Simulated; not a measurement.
The numbers below are computed, except where a source is named.
Th80+, configuration [Ne].

Code: a radial shooting solver on a logarithmic mesh with Libxc functionals. Model: Dirac Kohn-Sham, PBE, spin-unpolarised, spherical densities, finite nucleus; Fermi nuclear charge, rms radius 5.7848 fm.

Energy parts (hartree):
total: -17262.4604
kinetic: 22037.2853
electron-nucleus: -40171.8450
Hartree: 1052.5573
exchange-correlation: -180.4581

Orbitals (lengths in bohr, moments of r in powers of bohr; r(90%) holds 90 % of the orbital's charge):
| orbital | occ. | eigenvalue (hartree) | <1/r> | r(90%) | <r^2> |
|---|---|---|---|---|---|
| 1s1/2 | 2 | -4333.285 | 117.9 | 0.0260 | 0.0002781 |
| 2s1/2 | 2 | -1030.997 | 30.13 | 0.0908 | 0.003996 |
| 2p1/2 | 2 | -1009.277 | 30.04 | 0.0787 | 0.002750 |
| 2p3/2 | 4 | -878.7815 | 22.58 | 0.0911 | 0.003841 |
| 3s1/2 | 0 | -427.0767 | 12.08 | 0.205 | 0.02240 |
| 3p1/2 | 0 | -419.7087 | 11.99 | 0.195 | 0.01968 |
| 3p3/2 | 0 | -383.0989 | 9.906 | 0.213 | 0.02395 |
| 3d3/2 | 0 | -374.9096 | 9.746 | 0.186 | 0.01711 |
| 3d5/2 | 0 | -366.6195 | 9.312 | 0.191 | 0.01822 |

The highest occupied level is 2p3/2 at -23913 eV. For comparison, the ionisation energy in NIST's Atomic Spectra Database is 24060 eV (theoretical). In exact Kohn-Sham theory the highest level is minus the ionisation energy, but local and semilocal functionals leave it too shallow, through self-interaction and a potential that decays too fast; potentials with the right tail come closer. Summed over all electrons, <r^2> = 0.02941 bohr^2, which gives a Langevin (diamagnetic) susceptibility term of -0.0233 x 10^-6 cm^3/mol. The density falls to 0.001 e/bohr^3 at r = 0.26 bohr. The electron density at the nucleus is 4.996e+06 e/bohr^3.

The run behind this took 0.07 s of wall time on one thread (processor not recorded).
